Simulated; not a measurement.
Br IV, 32 electrons, occupied as [Ar] 3d10 4s2 4p2 (the NIST ground configuration).

All-electron calculation, Dirac Kohn-Sham, PBE, spin-unpolarised, spherical densities, point nucleus; open shells are shared between the two j in proportion to 2j + 1. Program: a radial shooting solver on a logarithmic mesh with Libxc functionals.

Energy parts (Ry):
total: -5208.08744
kinetic: 5340.81352
electron-nucleus: -12490.36327
Hartree: 2123.61372
exchange-correlation: -182.15142

Orbitals (lengths in bohr, moments of r in powers of bohr; <r^-3> diverges for s and p1/2):
| orbital | occ. | eigenvalue (Ry) | <1/r> | <r^-3> | <r^2> | small-component weight |
|---|---|---|---|---|---|---|
| 1s1/2 | 2 | -981.4167 | 35.66 | - | 0.002461 | 1.61e-02 |
| 2s1/2 | 2 | -130.1734 | 7.956 | - | 0.04230 | 3.18e-03 |
| 2p1/2 | 2 | -117.5092 | 7.923 | - | 0.03251 | 3.18e-03 |
| 2p3/2 | 4 | -114.0170 | 7.663 | 1299 | 0.03396 | 3.10e-03 |
| 3s1/2 | 2 | -20.31670 | 2.607 | - | 0.3493 | 7.67e-04 |
| 3p1/2 | 2 | -15.91145 | 2.490 | - | 0.3628 | 7.16e-04 |
| 3p3/2 | 4 | -15.40830 | 2.427 | 188.9 | 0.3763 | 6.96e-04 |
| 3d3/2 | 4 | -7.76742 | 2.169 | 23.95 | 0.4233 | 5.76e-04 |
| 3d5/2 | 6 | -7.68720 | 2.152 | 23.17 | 0.4290 | 5.70e-04 |
| 4s1/2 | 2 | -3.98318 | 0.8608 | - | 2.708 | 1.35e-04 |
| 4p1/2 | 0.666667 | -2.96762 | 0.7523 | - | 3.481 | 1.07e-04 |
| 4p3/2 | 1.33333 | -2.91386 | 0.7393 | 20.34 | 3.585 | 1.05e-04 |

The highest occupied level is 4p3/2 at -39.645 eV. For comparison, the ionisation energy in NIST's Atomic Spectra Database is 47.78 eV (measured). In exact Kohn-Sham theory the highest level is minus the ionisation energy, but local and semilocal functionals leave it too shallow, through self-interaction and a potential that decays too fast; potentials with the right tail come closer.

Beside tabulated values, note that spin-unpolarised runs miss the spin-polarisation part of the exchange energy of open shells.

Run time: the run behind this needed 0.1 s on one thread (processor not recorded).
